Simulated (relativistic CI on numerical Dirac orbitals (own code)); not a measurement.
**Electric-dipole transitions in Th45+**

These numbers are calculated, not measured: Dirac-Coulomb-Breit CI, orbitals from a KLI potential per configuration, model QED (radiative potential, 1s self-energy scaled to tabulated hydrogen-like ionisation energies), unscaled Slater integrals (own radial code, finite nucleus).

Configuration list (outside the closed core [Ar] 3d10): 4s²4p⁶4d⁹, 4s²4p⁶4d⁸4f, 4s²4p⁵4d¹⁰, 4s²4p⁵4d⁹4f, 4s4p⁶4d¹⁰, 4s4p⁶4d⁹4f, 4s²4p⁶4d⁸5s, 4s²4p⁶4d⁷4f5s, 4s²4p⁶4d⁸5p, 4s²4p⁶4d⁸5d, 4s²4p⁵4d⁹5s. Double excitations out of closed p, d and f shells are left out; levels of such configurations are missing from the list, as are those of other unlisted configurations, and high levels can miss mixing partners.

| λ vac (nm) | Lower | Upper | A (s⁻¹) | log gf | S velocity/length |
| --- | --- | --- | --- | --- | --- |
| 2.4504 | 4s²4p⁶4d⁹ ²D3/2 [2] | 4s²4p⁵4d¹⁰ ²P°1/2 [86] | 1.27e+13 | 0.36 | 0.93 |
| 2.4819 | 4s²4p⁶4d⁸4f ²K°15/2 [54] | 4s²4p⁵4d⁹4f ²I13/2 [196] | 5.88e+12 | 0.88 | 0.85 |
| 2.4846 | 4s²4p⁶4d⁸4f ²K°13/2 [37] | 4s²4p⁵4d⁹4f ²I11/2 [184] | 5.89e+12 | 0.82 | 0.85 |
| 3.1285 | 4s²4p⁵4d¹⁰ ²P°3/2 [12] | 4s²4p⁵4d⁹4f ²D5/2 [159] | 3.10e+12 | 0.44 | 0.65 |
| 3.2960 | 4s²4p⁶4d⁹ ²D5/2 [1] | 4s²4p⁶4d⁸4f ²P°3/2 [74] | 8.91e+12 | 0.76 | 0.75 |
| 3.3119 | 4s²4p⁶4d⁹ ²D5/2 [1] | 4s²4p⁶4d⁸4f ²F°7/2 [73] | 7.99e+12 | 1.02 | 0.76 |
| 3.3210 | 4s²4p⁶4d⁹ ²D5/2 [1] | 4s²4p⁶4d⁸4f ²D°5/2 [71] | 7.80e+12 | 0.89 | 0.67 |
| 3.3225 | 4s²4p⁶4d⁹ ²D3/2 [2] | 4s²4p⁶4d⁸4f ²F°5/2 [84] | 8.02e+12 | 0.90 | 0.76 |
| 3.3683 | 4s²4p⁶4d⁹ ²D3/2 [2] | 4s²4p⁶4d⁸4f ²D°3/2 [83] | 7.30e+12 | 0.70 | 0.66 |
| 3.9896 | 4s²4p⁶4d⁸4f ⁴I°15/2 [15] | 4s²4p⁵4d⁹4f ⁴H13/2 [117] | 2.25e+12 | 0.88 | 0.82 |
| 3.9966 | 4s²4p⁶4d⁸4f ²I°13/2 [6] | 4s²4p⁵4d⁹4f ²H11/2 [107] | 2.23e+12 | 0.81 | 0.82 |
| 4.0058 | 4s²4p⁶4d⁸4f ⁴H°13/2 [18] | 4s²4p⁵4d⁹4f ⁴G11/2 [118] | 1.69e+12 | 0.69 | 0.82 |
| 4.0085 | 4s²4p⁶4d⁸4f ²H°9/2 [13] | 4s²4p⁵4d⁹4f ²G7/2 [115] | 1.19e+12 | 0.36 | 0.83 |
| 4.0177 | 4s²4p⁶4d⁸4f ⁴F°7/2 [5] | 4s²4p⁵4d⁹4f ⁴F5/2 [98] | 1.08e+12 | 0.20 | 0.84 |
| 4.0177 | 4s²4p⁶4d⁸4f ⁴H°11/2 [9] | 4s²4p⁵4d⁹4f ²G9/2 [109] | 1.06e+12 | 0.41 | 0.83 |
| 4.0352 | 4s²4p⁶4d⁸4f ⁴H°11/2 [9] | 4s²4p⁵4d⁹4f ²G9/2 [106] | 7.97e+11 | 0.29 | 0.83 |
| 4.0495 | 4s²4p⁶4d⁸4f ⁴G°9/2 [7] | 4s²4p⁵4d⁹4f ⁴D7/2 [101] | 1.05e+12 | 0.32 | 0.84 |
| 4.2373 | 4s²4p⁶4d⁸4f ⁴G°9/2 [7] | 4s²4p⁵4d⁹4f ⁴G9/2 [90] | 5.57e+11 | 0.18 | 0.91 |
| 4.2619 | 4s²4p⁶4d⁸4f ²H°9/2 [13] | 4s²4p⁵4d⁹4f ²H9/2 [97] | 8.10e+11 | 0.34 | 0.90 |
| 4.3081 | 4s²4p⁶4d⁸4f ²I°13/2 [6] | 4s²4p⁵4d⁹4f ²I13/2 [88] | 5.20e+11 | 0.31 | 0.94 |

Terms are leading LS components. Brackets give the number of a level in order of energy, since labels repeat. The list gives strong lines, with weight on those to low levels, among the lowest 200 of 793 levels, so that lines to higher ones, which can be the strongest, are missing. Levels whose partners in the same complex of configurations lie outside the list can be far off, and so can their lines. Rates are taken at the computed energies, electric ones in the length gauge. A velocity-to-length ratio far from 1 marks an uncertain rate.

At this charge energies of transitions that change n are usually good to better than 1 %, and those within a shell (Δn = 0) to a few per cent.

Question: From the table, what is the radiative lifetime of 4s²4p⁵4d¹⁰ ²P°1/2?

Answer: The listed rates from this level add up to about 1.27e+13 s⁻¹, 100 % of its decay; with all channels τ = 7.90e-14 s.

LS names give the leading component of a level, which can be under half, so a name can repeat, a term be missing and a line seem to break the LS rules.

The run behind this took 0.75 s of wall time on one thread of Arm Neoverse V2. The host was shared, so the time is rough.
